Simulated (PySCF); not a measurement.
Predicted microwave data (PBE0-D3(BJ)/def2-SVP geometry optimisation, gas phase (PySCF)) for one isomer of C8H18N2:

```
Rotational constants : A = 1911, B = 948.8, C = 907.1 MHz
Dipole components    : |μa| = 0.68 D, |μb| = 0.32 D, |μc| = 0.67 D
Inertial defect      : -240.01 u·Å²
κ                    : -0.92
```

**Question.** Which candidate fits, each taken in the one conformer that was computed?
A. `[CH3:1][CH2:2][C@@H:3]([CH3:4])[N:5]1[CH2:6][CH2:7][CH2:8][N:9]1[CH3:10]` with C1–C2–C3–C4 175°, C2–C3–N5–C6 -62°, C3–N5–C6–C7 -143°, N5–C6–C7–C8 31°, C6–C7–C8–N9 -38°, C7–C8–N9–C10 -90°
B. `[CH3:1][NH:2][N:3]([CH:4]1[CH2:5][CH2:6]1)[C:7]([CH3:8])([CH3:9])[CH3:10]` with C1–N2–N3–C4 -97°, N2–N3–C4–C5 75°
C. `[CH3:1][CH2:2][C@H:3]([CH3:4])[N:5]([NH:6][CH3:7])[CH:8]1[CH2:9][CH2:10]1` with C1–C2–C3–C4 -171°, C2–C3–N5–N6 69°, C3–N5–N6–C7 -141°, C3–N5–C8–C9 142°

**Answer.** A. It is CC[C@@H](C)N1CCCN1C, a near-prolate asymmetric top, point group C1. The candidates at the same level (rigid rotor, commonest isotopes):

```tsv
SMILES	A (MHz)	B (MHz)	C (MHz)	μa (D)	μb (D)	μc (D)	Δ (u·Å²)	point group	rotor
CC[C@H](C)N(NC)C1CC1	1476	997.0	909.8	0.99	0.09	0.73	-293.86	C1	asymmetric top
CNN(C1CC1)C(C)(C)C	1582	1205	855.5	0.76	0.17	0.74	-148.05	C1	asymmetric top
CC[C@@H](C)N1CCCN1C	1911	948.8	907.1	0.68	0.32	0.67	-240.01	C1	near-prolate asymmetric top
```

`CC[C@H](C)N(NC)C1CC1` has A 23 % too low; `CNN(C1CC1)C(C)(C)C` has B 27 % too high. No structure here is proved a minimum.

Run times: 3 timed runs behind this (PBE0-D3(BJ)/def2-SVP geometry optimisation; inputs of 28 atoms) needed 4.3 to 6.7 min of wall time each, on one thread of Arm Neoverse N1 or Arm Neoverse V2. The hosts were shared with other jobs, which can slow a run.
